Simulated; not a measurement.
Lr82+, 21 electrons, occupied as [Ar] 3d3.

All-electron calculation, scalar-relativistic Kohn-Sham, LDA (Slater exchange, VWN5 correlation), spin-polarised, spherical densities, finite nucleus; open shells are filled with parallel spins first (spin-orbit coupling, left out, can overturn this in heavy ions); Fermi nuclear charge, rms radius 5.95 fm (estimated from 0.836 A^(1/3) + 0.57 fm). Program: a radial shooting solver on a logarithmic mesh with Libxc functionals.

Energy parts (eV):
| part | energy |
|---|---|
| total | -792757.78 |
| kinetic | 1032555.34 |
| electron-nucleus | -1893577.67 |
| Hartree | 76125.09 |
| exchange-correlation | -7860.55 |

Orbitals (lengths in bohr, moments of r in powers of bohr; <r^-3> diverges for s and p1/2; r(90%) holds 90 % of the orbital's charge):
| orbital | occ. | eigenvalue (eV) | r(90%) | <1/r> | <r^-3> |
|---|---|---|---|---|---|
| 1s up | 1 | -160893.5 | 0.0215 | 152.9 | - |
| 1s down | 1 | -160892.8 | 0.0215 | 152.9 | - |
| 2s up | 1 | -37158.82 | 0.0749 | 36.30 | - |
| 2s down | 1 | -37137.30 | 0.0749 | 36.32 | - |
| 2p up | 3 | -30925.56 | 0.0754 | 28.14 | 79020 |
| 2p down | 3 | -30905.64 | 0.0754 | 28.15 | 79130 |
| 3s up | 1 | -14254.22 | 0.175 | 13.83 | - |
| 3s down | 1 | -14224.70 | 0.175 | 13.81 | - |
| 3p up | 3 | -12501.96 | 0.185 | 11.58 | 22530 |
| 3p down | 3 | -12474.18 | 0.185 | 11.56 | 22460 |
| 3d up | 3 | -11415.96 | 0.171 | 10.58 | 2276 |
| 3d down | 0 | -11381.87 | 0.171 | 10.57 | 2273 |

The highest occupied level is 3d up at -11416.0 eV. The density falls to 0.001 e/bohr^3 at r = 0.42 bohr. The spin density at the nucleus is -565 e/bohr^3 (1s -119, 2s -1252, 3s 805). Summed over all electrons, <r^2> = 0.2044 bohr^2, which gives a Langevin (diamagnetic) susceptibility term of -0.162 x 10^-6 cm^3/mol. Spin moment in Bohr magnetons: 3. The electron density at the nucleus is 1.76e+07 e/bohr^3 (large components only). For comparison, the ionisation energy in NIST's Atomic Spectra Database is 11680 eV (theoretical). In exact Kohn-Sham theory the highest level is minus the ionisation energy, but local and semilocal functionals leave it too shallow, through self-interaction and a potential that decays too fast; potentials with the right tail come closer.

Cost: the calculation behind this took 0.17 s on one thread (processor not recorded).
